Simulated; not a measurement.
Q: These are the eigenvalues of the occupied orbitals of an atom or ion with whole-number occupations (Ry). All-electron calculation, scalar-relativistic Kohn-Sham, LB94 model potential, spin-polarised, spherical densities, finite nucleus; Fermi nuclear charge, rms radius of each element as measured or else 0.836 A^(1/3) + 0.57 fm. Program: a radial shooting solver on a logarithmic mesh with Libxc functionals.

1s up: -9824.873
1s down: -9824.811
2s up: -1948.048
2s down: -1948.020
2p up: -1604.043
2p down: -1604.023
3s up: -563.7855
3s down: -563.7630
3p up: -469.3625
3p down: -469.3440
3d up: -394.1344
3d down: -394.1168
4s up: -208.0629
4s down: -208.0524
4p down: -176.9822
4p up: -176.9723
4d down: -148.1348
4d up: -148.1144
4f down: -118.7166
4f up: -118.7013
5s up: -104.3410

Which element is it, and in what charge state? The configuration may be excited. Open shells, if any, are filled with parallel spins first.

A: Z = 97, berkelium, charge +36: Bk36+ in [Kr] 4d10 4f14 5s1. The list shows which subshells hold electrons but not how many an open one holds; the 1s level, -4912.4 hartree, gives Z - s = 99.1 by -(Z - s)^2/2, which with screening and relativity narrows Z to a few neighbours, and the depths of the outer levels then fix element, charge and occupations together.

Timing: the run behind this needed 0.31 s on one thread (processor not recorded).
